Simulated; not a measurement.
`[NH2][AlH][CH]1CC1` + NH₃ → `[NH2][AlH][NH2]` + `C1CC1`  (ligand exchange at the Al–C bond)

Computed with an electronic-structure code on PBE0-D4/def2-TZVP structures; ΔE is electronic, products minus reactants. CCSD(T)/CBS adds triple-zeta CCSD(T) − MP2 to the extrapolated MP2 energy (def2 sets, frozen cores). This one scheme is used for every species. Functionals use def2-TZVPP. B3LYP here is the variant with VWN-RPA as its local correlation; programs differ in this. Each species was taken in one conformer, which may not be the lowest.

(1) Is it downhill or uphill in electronic energy at CCSD(T)/CBS, and by how much? (An estimate is asked.)

(2) What do these levels give: r2SCAN-D4, B3LYP-D4, B2PLYP, SCS-MP2/def2-TZVPP, HF/def2-QZVPP, MP2/CBS(def2)? (An estimate is asked.)

Largest T1 diagnostic among the species: 0.010.

Answers

(1) The program gave: Downhill: ΔE = -85.3 kJ/mol.

(2) The program gave: r2SCAN-D4 -87.2, B3LYP-D4 -87.5, B2PLYP -91.5, SCS-MP2/def2-TZVPP -88.4, HF/def2-QZVPP -103.1, MP2/CBS(def2) -85.5 kJ/mol.

In def2-TZVPP, CCSD(T) changes the Hartree–Fock value by +17.1 kJ/mol (the triples alone add +3.3 kJ/mol) and MP2 changes it by +16.9 kJ/mol. The D4 term adds +6.3 kJ/mol with B3LYP and +3.8 kJ/mol with PBE0; it sums over pairs of atoms, weighted by their polarisabilities, and B3LYP, whose exchange is more repulsive, gets the larger term. From PBE to PBE0 (25 % exact exchange), in def2-TZVPP and without D4, ΔE moves by −3.0 kJ/mol.

Wall times of runs on species here (4 to 13 atoms): PBE0-D4/def2-TZVPP single point (4 runs), 0.46 to 2.8 s each; r2SCAN-D4/def2-TZVPP single point (4 runs), 1.4 to 4.2 s each; CCSD(T)/def2-TZVPP single point (4 runs), 1.6 s to 2.4 min each; CCSD(T)/def2-QZVPP single point (2 runs), 10 s to 8.8 min each. They ran on 2 to 4 threads of various AMD EPYC, Arm Neoverse and Intel Xeon processors (where recorded). Some hosts were shared with other jobs. The program was a development build.
